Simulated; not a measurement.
The table gives one normalised radial function P(r) = r R(r) (large component) of Bk50+ in [Kr] 4d10 4f1 (r in bohr). Method: Dirac Kohn-Sham, LB94 model potential, spin-unpolarised, spherical densities, finite nucleus; open shells fill j = l - 1/2 first; Fermi nuclear charge, rms radius 5.82 fm (estimated from 0.836 A^(1/3) + 0.57 fm); computed with a radial shooting solver on a logarithmic mesh with Libxc functionals.

r	P
0.001921	0.0000
0.002442	0.0000
0.003104	0.0000
0.003946	0.0000
0.005016	0.0001
0.006377	0.0002
0.008106	0.0004
0.01031	0.0009
0.0131	0.0020
0.01665	0.0046
0.02117	0.0102
0.0267	0.0219
0.03394	0.0469
0.04315	0.0970
0.05485	0.1920
0.06973	0.3597
0.08864	0.6293
0.1127	1.0130
0.1433	1.4713
0.1821	1.8813
0.2315	2.0619
0.292	1.8919
0.3712	1.3858
0.4718	0.7623
0.5998	0.2896
0.7625	0.0683
0.9694	0.0087

Which n and l does it have? It may be an empty orbital.

Answer. n = 4, l = 3: the number of nodes gives n - l - 1 = 0, the rise at small r points to l (for j = l - 1/2 the large component starts outside the nucleus as r^gamma with gamma = sqrt(l^2 - (Z/c)^2) = 2.92 and the r^(l+1) term takes over further out; the orbital of l - 1 with the same j starts with the same power, but with a larger coefficient, and does not steepen), and the extent must fit the shell. The curve is that of 4f5/2; the two j differ most near the nucleus, where j = l - 1/2 has the larger amplitude, and in heavy atoms j = l - 1/2 is also the more compact. 4f5/2: eigenvalue -2679.1 eV, 0 radial nodes, <r> = 0.272 bohr, 90 % of the charge inside 0.405 bohr.

Run time: the calculation behind this took 0.15 s on one thread (processor not recorded).
